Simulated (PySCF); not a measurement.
## [Ra(NH3)]2+ at several levels of theory

Computed with PySCF 2.14.0 (density fitting, no spin-orbit coupling) at the geometry relaxed with PBE0:

```xyz
5
[Ra(NH3)]2+ (singlet)
Ra    0.0000    0.0000   -0.1883
N     0.0000    0.0000    2.6459
H     0.9291    0.0000    3.0864
H    -0.4646    0.8046    3.0864
H    -0.4645   -0.8046    3.0864
```

```
level                                         basis    state  HOMO (eV)  gap (eV)  charge on Ra1 (e)  dipole about the centre of mass (D)  largest force component (eV/Å)
 PBE0  Ra CRENBL with ECP78, N def2-SVP, H def2-SVP  singlet     -18.48      8.08               1.81                                 2.71                            0.01
wB97X                                      the same  singlet     -20.94     12.46               1.83                                 2.55                            0.08
 BP86                                      the same  singlet     -17.06      6.03               1.79                                 2.86                            0.49
```

Charges are Mulliken's, which hang on the basis. The relaxation used the grid (50, 194), these runs (75, 302) or, all-electron (x2c bases, spin-free X2C Hamiltonian), (99, 590).

What does PBE0 with Ra CRENBL with ECP78, N def2-TZVP, H def2-TZVP give here?

state singlet, HOMO (eV) -18.55, gap (eV) 8.14, charge on Ra1 (e) 1.88, dipole about the centre of mass (D) 2.67, largest force component (eV/Å) 0.51. Time: 3.3 s on 2 threads of Arm Neoverse V1 (shared host), from free ions and atoms.

In the first row's basis the gap widens with exact exchange: 6.0 eV for BP86 (none); 8.1 eV for PBE0 (a fixed share); 12.5 eV for wB97X (rising or full at long range).
